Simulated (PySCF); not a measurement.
**NQR parameters of `[O+]#[C-]->[Ag][N]([SiH3])[SiH3]`, CH₆AgNOSi₂**

Bonds: Ag1-C2 1.983 Å, Ag1-N4 2.015 Å, C2-O3 1.127 Å, N4-Si5 1.729 Å, N4-Si6 1.729 Å. Si5 carries H7, H8, H9; Si6 carries H10, H11, H12.

Level of theory for the field gradients with picture change: PBE0/pcSseg-1 (x2c-TZVPall-2c with s functions decontracted on Ag), two-component X2C with spin–orbit coupling (screened-nuclear two-electron part), isolated molecule, Gaussian nuclear model, structure from PBE0-D3(BJ)/def2-SVP (PySCF 2.14.0).

Quadrupole moments (barn): 17O -0.02558, 14N 0.02044.

Q: Give Vzz, the asymmetry η and eQq/h.

A: 
```tsv
nucleus	atoms	Vzz (au)	η	eQq/h (MHz)
17O	O3	-0.548	0.17	3.30
14N	N4	-0.486	0.11	-2.33
```

Q: What do the heavy atoms' gradients become without picture change?

A: 
| atoms | with picture change | without |
| --- | --- | --- |
| Ag1 | -2.824 | -3.397 |

Vzz in au. Without picture change the untransformed operator acts on decoupled orbitals, whose amplitude near the nucleus is too large.

Cost: the PySCF run behind this (12 atoms in its input) took 4.5 min (wall time) on one thread of Arm Neoverse V1, with a peak memory of 1.6 GiB. The host was shared with other jobs.
